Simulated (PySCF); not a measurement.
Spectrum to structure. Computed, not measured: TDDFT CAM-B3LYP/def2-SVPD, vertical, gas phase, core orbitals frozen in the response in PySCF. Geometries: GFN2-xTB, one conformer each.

```tsv
state	E (eV)	λ (nm)	f
S1	6.52	190.0	0.0058
S2	6.56	189.0	0.070
S3	6.78	183.0	0.0010
S4	7.20	172.2	0.013
S5	7.69	161.3	0.024
S6	7.95	156.1	0.0012
S7	7.98	155.4	0.0080
S8	8.05	154.0	0.028
```

Triplets computed (Tamm–Dancoff): 4.69, 5.79, 6.03 eV.

Orbital energies (eV): HOMO-3 -11.02, HOMO-2 -9.89, HOMO-1 -9.57, HOMO -8.39, LUMO 1.25, LUMO+1 1.29, LUMO+2 1.68.

Task: Which candidate is it?
A. `N#CC#CC#C`
B. `CC(=O)O[SiH2]C[SiH3]`
C. `c1cc(ccc1S)O`
D. `COC1=NNC=N1`

Result: D. Its S1, at 6.52 eV, is the highest among the candidates; the nearest of the others has S1 at 5.87 eV. S1 is HOMO-1→LUMO (98%). Löwdin shares by element: HOMO nitrogen 42% or more, oxygen 25%, carbon 13% or more (atoms not listed hold the other 20%); LUMO nitrogen 50%, carbon 31% or more (atoms not listed hold the other 19%). At the same level the other candidates give, for their lowest levels:
- `CC(=O)O[SiH2]C[SiH3]`: 5.87 eV (f 0.001); 7.65 eV (f 0.037); 7.96 eV (f 0.059); 8.09 eV (f 0.045); 8.14 eV (f 0.020); T1 5.36 eV; HOMO -9.65, LUMO 0.82 eV
- `Oc1ccc(S)cc1`: 4.67 eV (f 0.031); 4.98 eV (f 0.002); 5.42 eV (f 0.258); 5.67 eV (f 0.005); 5.83 eV (f 0.015); T1 3.79 eV; HOMO -7.20, LUMO 0.49 eV
- `C#CC#CC#N`: 4.02 eV (f 0.000); 4.20 eV (f 0.000 summed over 2 states); 6.32 eV (f 0.000); 6.60 eV (f 0.000 summed over 2 states); 7.31 eV (f 2.800) [of 8 roots; the last level is left out, as the window may have cut its degenerate partner]; T1 3.25 eV; HOMO -9.51, LUMO -1.41 eV

Shape of the structure used: `[CH3:1][O:2][c:3]1[n:4][cH:5][nH:6][n:7]1`: C1–O2–C3–N4 180°.

Cost: 4 timed runs behind this (TDDFT CAM-B3LYP/def2-SVPD; inputs of 7 to 17 atoms) took 13 s to 2.7 min of wall time each, on one thread of various Intel Xeon processors (where recorded). Some hosts were shared with other jobs, which can slow a run.
